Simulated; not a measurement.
Values are calculated unless marked as measured or tabulated.
Tc3+, configuration [Kr] 4d4. Code: a radial shooting solver on a logarithmic mesh with Libxc functionals. Model: scalar-relativistic Kohn-Sham, SCAN, spin-polarised, spherical densities, finite nucleus; open shells are filled with parallel spins first (spin-orbit coupling, left out, can overturn this in heavy ions); meta-GGA in the generalised Kohn-Sham scheme; Fermi nuclear charge, rms radius 4.4112 fm.

Normalised radial functions P(r) = r R(r), r in bohr:

| r | 3d up | 4p up |
|---|---|---|
| 0.002272 | 0.0000 | 0.0023 |
| 0.002958 | 0.0001 | 0.0037 |
| 0.003883 | 0.0001 | 0.0060 |
| 0.005056 | 0.0003 | 0.0097 |
| 0.006584 | 0.0006 | 0.0155 |
| 0.008642 | 0.0012 | 0.0249 |
| 0.01125 | 0.0025 | 0.0391 |
| 0.01465 | 0.0052 | 0.0604 |
| 0.01908 | 0.0106 | 0.0914 |
| 0.02504 | 0.0218 | 0.1360 |
| 0.03261 | 0.0430 | 0.1921 |
| 0.04246 | 0.0826 | 0.2574 |
| 0.05529 | 0.1532 | 0.3197 |
| 0.07258 | 0.2766 | 0.3559 |
| 0.0945 | 0.4635 | 0.3279 |
| 0.1231 | 0.7249 | 0.2019 |
| 0.1602 | 1.0435 | -0.0310 |
| 0.2103 | 1.3675 | -0.3255 |
| 0.2739 | 1.5730 | -0.5311 |
| 0.3566 | 1.5697 | -0.5005 |
| 0.4681 | 1.3121 | -0.1478 |
| 0.6095 | 0.9010 | 0.3979 |
| 0.7936 | 0.4887 | 0.8811 |
| 1.033 | 0.2007 | 1.0603 |
| 1.356 | 0.0564 | 0.8759 |
| 1.766 | 0.0105 | 0.5200 |
| 2.3 | 0.0011 | 0.2187 |
| 2.995 | 0.0001 | 0.0599 |
| 3.931 | 0.0000 | 0.0090 |
| 5.119 | 0.0000 | 0.0007 |

3d up: eigenvalue -283.56 eV, 0 radial nodes, <r> = 0.399 bohr, 90 % of the charge inside 0.636 bohr. 4p up: eigenvalue -78.326 eV, 2 radial nodes at r = 0.156, 0.506 bohr, <r> = 1.16 bohr, 90 % of the charge inside 1.71 bohr.

Empty levels of this run are not shown, since the potential may be unsettled where no density lies.

Time and hardware: the calculation behind this took 0.19 s (wall time) on one thread of Arm Neoverse V2. The host was shared with other jobs, which can slow a run.
